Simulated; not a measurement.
The first iterations of a band of CH6GeS2 (10 atoms, charge 0, multiplicity 1).

Computed with RKS B3LYP/def2-SVP.

- movable images: 7
- climbing image: yes
- spring: 5.0 eV/Å²
- optimiser: quadratic models (default)
- start path: straight line
- force threshold: 0.05 eV/Å
- iteration limit: 60
- end points: relaxed

First end point:

```xyz
10
Properties=species:S:1:pos:R:3
S -1.652 0.685 -1.119
C -0.068 0.531 -0.227
S 1.322 0.424 -1.445
Ge -0.133 -1.089 0.936
H -1.405 1.889 -1.693
H 0.080 1.416 0.409
H 2.330 0.568 -0.549
H -0.414 -2.323 0.063
H -1.225 -0.934 2.017
H 1.247 -1.218 1.612
```

Last end point:

```xyz
10
Properties=species:S:1:pos:R:3
S -1.612 0.918 -1.380
C -0.220 0.285 -0.496
S 1.275 0.709 -1.160
Ge -0.404 -0.917 1.000
H -1.880 2.067 -0.687
H 2.057 -0.414 -1.427
H 2.170 1.060 -0.155
H -0.617 -2.396 0.581
H -1.593 -0.496 1.889
H 0.906 -0.869 1.838
```

| iteration | highest image above the first end (eV) | largest band force component (eV/Å) |
| --- | --- | --- |
| 1 | 4.894 | 4.213 |
| 2 | 4.098 | 2.857 |
| 3 | 3.883 | 4.644 |
| 4 | 3.734 | 1.882 |
| 5 | 3.680 | 0.958 |
| 6 | 3.599 | 0.757 |
| 7 | 3.480 | 0.896 |
| 8 | 3.323 | 1.086 |
| 9 | 3.180 | 1.192 |
| 10 | 3.121 | 0.861 |
| 11 | 3.165 | 2.722 |
| 12 | 3.543 | 0.708 |
| 13 | 3.580 | 0.770 |
| 14 | 3.546 | 0.302 |
| 15 | 3.488 | 0.474 |
| 16 | 3.381 | 0.977 |
| 17 | 3.181 | 1.130 |
| 18 | 2.961 | 0.930 |
| 19 | 3.016 | 1.322 |
| 20 | 3.031 | 1.349 |

Does the band converge within its limit, and where does its top end?

It did not converge within its limit. It ended after 60 iterations with the highest image 3.117 eV above the first end. The band didn't meet its force threshold, so its energies are provisional: the largest band force was still 2.24 eV/Å, and over the last iterations the top moved between 3.05 and 3.12 eV. Neighbouring images lie up to 3.0 Å apart, so the band is torn or far too coarse. The orbitals stay closed-shell, which can raise the energy where a bond breaks towards radicals; this wasn't checked here.

Time of the run: 17 min on 2 threads of Intel(R) Xeon(R) Platinum 8488C (Sapphire Rapids), on a shared host, peak memory 0.3 GiB.
